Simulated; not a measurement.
Reaction (cleavage of the Si–Si bond): `C[SiH](O)[SiH2]O` + `OBF` → `O[SiH2]OBF` + `C[SiH2]O`

Isolated molecules relaxed with PBE0-D4/def2-TZVP; ΔE leaves out vibrations. CCSD(T)/CBS adds triple-zeta CCSD(T) − MP2 to the extrapolated MP2 energy (def2 sets, frozen cores). This one scheme is used for every species. Functionals use def2-TZVPP. One conformer a species, not always the lowest.

(1) Is it downhill or uphill in electronic energy at CCSD(T)/CBS, and by how much? (Estimate.)

(2) What do these levels give: B2PLYP, r2SCAN, PBE0, HF/def2-TZVPP, MP2/def2-QZVPP, MP2/CBS(def2)? (An estimate is asked.)

Largest T1 diagnostic among the species: 0.013.

Results:

(1) Computed: Downhill: ΔE = -120.6 kJ/mol.

(2) The program gave: B2PLYP -125.6, r2SCAN -115.4, PBE0 -104.5, HF/def2-TZVPP -149.7, MP2/def2-QZVPP -128.4, MP2/CBS(def2) -127.3 kJ/mol.

The D4 term adds +5.4 kJ/mol with B3LYP and +3.1 kJ/mol with PBE0; it sums over pairs of atoms, weighted by their polarisabilities, and B3LYP, whose exchange is more repulsive, gets the larger term. From PBE to PBE0 (25 % exact exchange), in def2-TZVPP and without D4, ΔE moves by −9.6 kJ/mol. In def2-TZVPP, CCSD(T) changes the Hartree–Fock value by +28.6 kJ/mol (the triples alone add +4.0 kJ/mol) and MP2 changes it by +22.0 kJ/mol.

B3LYP here is the variant with VWN-RPA as its local correlation; programs differ in this.

Wall times of runs on species here (5 to 13 atoms): PBE0-D4/def2-TZVPP single point (4 runs), 1.6 to 3.9 s each on 2 to 4 threads; PBE0-D4/def2-TZVP vibrational analysis (3 runs), 33 s to 2.6 min each on 2 threads. They ran on Arm Neoverse V1 or Arm Neoverse V2 (where recorded). Some hosts were shared, so the times are rough. The program was a development build.
